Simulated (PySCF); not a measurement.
Predicted microwave data (PBE0-D3(BJ)/def2-SVP geometry optimisation, gas phase (PySCF)) for one isomer of C2H7NSi:

| Property | Result |
| --- | --- |
| Rotational constants | A = 14556, B = 3328, C = 3017 MHz |
| Dipole components | \|μa\| = 0.12 D, \|μb\| = 0.12 D, \|μc\| = 1.12 D |
| Inertial defect | -19.09 u·Å² |
| κ | -0.95 |

Question: Which structure is it? (One computed conformer of each.)
A. `C/C=N\[SiH3]`
B. `C/N=C/[SiH3]`
C. `[CH2:1]=[N:2][SiH2:3][CH3:4]` with C1–N2–Si3–C4 122°
D. `[CH2:1]=[CH:2][SiH2:3][NH2:4]` with C1–C2–Si3–N4 125°, C2–Si3–N4–H 161° and -58°

Answer: C. It is C=N[SiH2]C, a near-prolate asymmetric top, point group C1. The candidates at the same level (rigid rotor, commonest isotopes):

| SMILES | A (MHz) | B (MHz) | C (MHz) | μa (D) | μb (D) | μc (D) | Δ (u·Å²) | point group | rotor |
| --- | --- | --- | --- | --- | --- | --- | --- | --- | --- |
| C/N=C/[SiH3] | 30144 | 2443 | 2356 | 0.92 | 1.17 | 0.01 | -9.10 | near Cs | near-prolate asymmetric top |
| C=C[SiH2]N | 15255 | 3119 | 2885 | 0.47 | 0.75 | 0.74 | -19.97 | C1 | near-prolate asymmetric top |
| C=N[SiH2]C | 14556 | 3328 | 3017 | 0.12 | 0.12 | 1.12 | -19.09 | C1 | near-prolate asymmetric top |
| C/C=N\[SiH3] | 14656 | 3266 | 2806 | 1.85 | 1.10 | 0.00 | -9.11 | Cs | near-prolate asymmetric top |

`C/N=C/[SiH3]` has A 107 % too high; `C=C[SiH2]N` has B 6 % too low; `C/C=N\[SiH3]` has C 7 % too low. No structure here is proved a minimum.

Cost: 4 timed runs behind this (PBE0-D3(BJ)/def2-SVP geometry optimisation; inputs of 11 atoms) took 16 to 37 s of wall time each, on one thread of Arm Neoverse N1 or Arm Neoverse V1 (where recorded). Some hosts were shared, so the times are rough.
